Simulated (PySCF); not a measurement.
In(H)2(Me)(NH3) (CH₈InN), SMILES N.[CH3][InH2] (of its parts, which are bonded in the computed structure), neutral, multiplicity 1.

Geometry optimised at PBE0-D3(BJ)/def2-SVP. The structure was generated by enumeration; whether it is a known compound was not checked. The def2 effective core potentials stand for the cores of In; spin–orbit coupling is left out.

All values below come from PBE0-D3(BJ)/def2-SVP (PySCF 2.14.0).

Frequencies are harmonic and unscaled.

Computed harmonic wavenumbers and intensities:
| mode | ν (cm⁻¹) | IR (km/mol) | moving atoms (share of kinetic energy) |
|---|---|---|---|
| 1 | 49 | 0.0 | H 98 % |
| 2 | 67 | 0.1 | H 97 % |
| 3 | 99 | 2.6 | C 34 %, H 31 %, N 25 %, In 10 % |
| 4 | 278 | 15.4 | N 70 %, H 17 %, In 13 % |
| 5 | 285 | 7.6 | H 98 % |
| 6 | 346 | 28.5 | H 98 % |
| 7 | 438 | 28.4 | H 88 % |
| 8 | 490 | 44.2 | C 64 %, H 25 %, In 11 % |
| 9 | 568 | 42.7 | H 86 %, N 13 % |
| 10 | 588 | 114.9 | H 92 % |
| 11 | 621 | 191.1 | H 97 % |
| 12 | 694 | 106.8 | H 83 %, C 16 % |
| 13 | 717 | 84.4 | H 82 %, C 17 % |
| 14 | 1146 | 137.9 | H 83 %, N 17 % |
| 15 | 1182 | 1.5 | H 82 %, C 18 % |
| 16 | 1434 | 1.5 | H 95 % |
| 17 | 1437 | 0.3 | H 95 % |
| 18 | 1629 | 17.9 | H 95 % |
| 19 | 1630 | 15.9 | H 95 % |
| 20 | 1724 | 400.3 | H 99 % |
| 21 | 1738 | 179.7 | H 100 % |
| 22 | 3053 | 17.9 | H 97 % |
| 23 | 3160 | 9.7 | H 91 %, C 9 % |
| 24 | 3162 | 13.4 | H 91 %, C 9 % |
| 25 | 3511 | 16.5 | H 98 % |
| 26 | 3645 | 38.5 | H 92 %, N 8 % |
| 27 | 3646 | 40.1 | H 92 %, N 8 % |
